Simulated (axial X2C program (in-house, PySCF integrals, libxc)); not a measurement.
## AcH⁺: properties at the nuclei

Computed with an in-house all-electron X2C program for linear molecules (integrals from PySCF): two-component X2C with atomic mean-field Coulomb and Gaunt terms, Gaussian nuclei, basis Ac dyall-cv3z, H dyall-v3z with contracted cores.

R = 2.080 Å (near the PBE0 minimum at charge 1 of the determinant lowest at the starting distance; the state shown can have its own minimum elsewhere).

Determinant lowest in the PBE0 search, Ω = 1/2 (⟨Sz⟩ = 0.50, ⟨Lz⟩ = 0.00 at PBE0), spin on the atoms Ac 0.49, H 0.00:

```csv
level,Eeff magnitude (GV/cm),Ws magnitude Ac (kHz),A∥/gI Ac (MHz),qzz Ac (a.u.),A∥/gI H (MHz),qzz H (a.u.)
PBE0,43.9,120,16400,-4.54,4.7,0.05
HF,63.1,173,16700,-5.41,5.15,0.06
PBE,40.3,110,15700,-4.41,5.95,0.05
B3LYP,46.8,128,16300,-4.61,9.14,0.05
BP86,41.4,113,16000,-4.41,6.81,0.05
```

Determinant 0.64 eV from it at PBE0 and this distance, Ω = 3/2 (⟨Sz⟩ = -0.47, ⟨Lz⟩ = 1.97 at PBE0), spin on the atoms Ac -0.47, H 0.00:

| level | Eeff magnitude (GV/cm) | Ws magnitude Ac (kHz) | A∥/gI Ac (MHz) | qzz Ac (a.u.) | A∥/gI H (MHz) | qzz H (a.u.) |
| --- | --- | --- | --- | --- | --- | --- |
| PBE0 | 3.36 | 2.86 | 918 | -1.48 | 1.44 | 0.06 |
| HF | 6.64 | 5.75 | 884 | -1.47 | 1.29 | 0.07 |
| PBE | 2.39 | 2.01 | 907 | -1.67 | 1.65 | 0.06 |
| B3LYP | 2.78 | 2.23 | 843 | -1.70 | 0.815 | 0.06 |
| BP86 | 1.94 | 1.62 | 808 | -1.68 | 1.66 | 0.06 |

Eeff is the effective electric field on the electron electric dipole moment in this Ω state and Ws the scalar–pseudoscalar constant of the nucleus named (defined with the proton number Z and per Ω); A∥ (defined per Ω) follows by multiplying with gI = μI/(I μN); qzz is the electric field gradient, eQq0 = 234.96 MHz × Q/barn × qzz. The operators were transformed with the bare-nucleus X2C matrices; with these basis sets, hyperfine constants and field gradients can be off by tens of per cent, and where levels differ in sign neither size nor sign is settled.

With gI(1H) = 5.5857 (g factors from the IAEA table of nuclear moments by Stone), turn the PBE0 values of the first state into constants in MHz.

A∥(1H) = 4.7 × 5.5857 = 26.3 MHz.

Each state is one determinant with collinear spin. Unrestricted Hartree–Fock can overshoot spin polarisation at the nuclei. Where Eeff spreads by more than a factor of two the levels disagree and none is to be relied on. The search compared states at one distance, so a state with another bond length can lie lower. PBE0 term energies can be off by some tenths of an eV.

Cost: of two timed runs behind this (inputs of 2 atoms), the shorter took 3.4 s of wall time and the longer 3.7 s, on one thread of Arm Neoverse V1. The hosts were shared with other jobs, which can slow a run.
